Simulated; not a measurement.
All-electron atom: Nb in [Kr] 4d3 5s1 5d1 (not the ground configuration). Calculated with a radial shooting solver on a logarithmic mesh with Libxc functionals: scalar-relativistic Kohn-Sham, LDA (Slater exchange, Perdew-Wang correlation), spin-polarised, spherical densities, finite nucleus; open shells are filled with parallel spins first (spin-orbit coupling, left out, can overturn this in heavy ions); Fermi nuclear charge, rms radius 4.324 fm.

X-ray form factor f0, the Fourier transform of the density (f0(0) = 41):

| sin(theta)/lambda (1/angstrom) | f0 (electrons) |
|---|---|
| 0.05 | 39.326 |
| 0.1 | 37.214 |
| 0.15 | 34.759 |
| 0.2 | 32.247 |
| 0.25 | 29.889 |
| 0.3 | 27.745 |
| 0.4 | 24.143 |
| 0.5 | 21.358 |
| 0.6 | 19.136 |
| 0.8 | 15.495 |
| 1 | 12.414 |
| 1.25 | 9.448 |
| 1.5 | 7.531 |
| 2 | 5.675 |

Time and hardware: the calculation behind this needed 0.24 s of wall time on one thread (processor not recorded).
